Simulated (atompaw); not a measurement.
What the settings do to the PAW (atompaw) potential of gallium (Ga)

Base potential:

* Element: gallium
* Generator: atompaw 4.2.0.5
* Type: PAW
* Functional: PBE
* Relativity: scalar-relativistic
* Frozen core: [Ar] 3d10
* Valence charge: 3
* Reference configuration: 4s2 4p1
* Partial waves: 4s (bound): rc 2.05 bohr; 4s channel at -0.25 Ry: rc 2.05 bohr; 4p (bound): rc 2.10 bohr; 4p channel at 2.05 Ry: rc 2.10 bohr
* Local potential: bessel scheme, radius 1.50 bohr
* Core correction: smooth core density matched at 1.55 bohr
* Augmentation charge: gaussian compensation charge, radius 1.75 bohr; PAW radius 2.10 bohr; waves and projectors: custom polynom2 7 10 vanderbiltortho

All-electron outer shells of the reference configuration (PBE, scalar-relativistic, ld1.x):

| shell | level (eV) | outermost node (bohr) | outermost maximum (bohr) |
| --- | --- | --- | --- |
| 3p | -98.86 | 0.24 | 0.56 |
| 3d | -19.15 | – | 0.53 |
| 4s | -8.95 | 0.81 | 1.90 |
| 4p | -2.58 | 0.87 | 2.53 |

Cutoffs, loose and tight: the cutoffs (Ry, on a coarse ladder) from which the occupation-weighted sum of valence levels, in a spherical-Bessel basis at the reference potential, stays within 10 and 1 mRy of its value at 400 Ry. They see the waves, projectors and local potential, not the compensation charge or the core. A dash means not determined.

```tsv
change	outcome	cutoff, loose	cutoff, tight	bound ghosts
base	generated	8 Ry	12 Ry	none
wave 4p (bound): rc 2.10 bohr becomes 4p (bound): rc 1.16 bohr	failed: atompaw: The overlap operator has at least one negative eigenvalue!	–	–	–
wave 4p (bound): rc 2.10 bohr becomes 4p (bound): rc 1.24 bohr	failed: atompaw: The overlap operator has at least one negative eigenvalue!	–	–	–
wave 4p (bound): rc 2.10 bohr becomes 4p (bound): rc 1.66 bohr	generated	8 Ry	15 Ry	none
wave 4p (bound): rc 2.10 bohr becomes 4p (bound): rc 1.74 bohr	generated	8 Ry	15 Ry	none
wave 4p (bound): rc 2.10 bohr becomes 4p (bound): rc 1.86 bohr	generated	8 Ry	15 Ry	none
wave 4p (bound): rc 2.10 bohr becomes 4p (bound): rc 2.02 bohr	failed: atompaw: The overlap operator has at least one negative eigenvalue!	–	–	–
```

(1) What comes out with this change to the base: wave 4p (bound): rc 2.10 bohr becomes 4p (bound): rc 1.52 bohr?

(2) What comes out with this change to the base: wave 4p (bound): rc 2.10 bohr becomes 4p (bound): rc 1.36 bohr?

Results:

(1) outcome: generated; cutoff, loose: 8 Ry; cutoff, tight: 18 Ry; bound ghosts: none.

(2) outcome: generated; cutoff, loose: 8 Ry; cutoff, tight: 21 Ry; bound ghosts: none.

Run times: 9 timed runs behind this (3 unconverged or failed) lasted 6.4 to 8.8 s of wall time each (median 7.2 s), on one thread (processor not recorded).
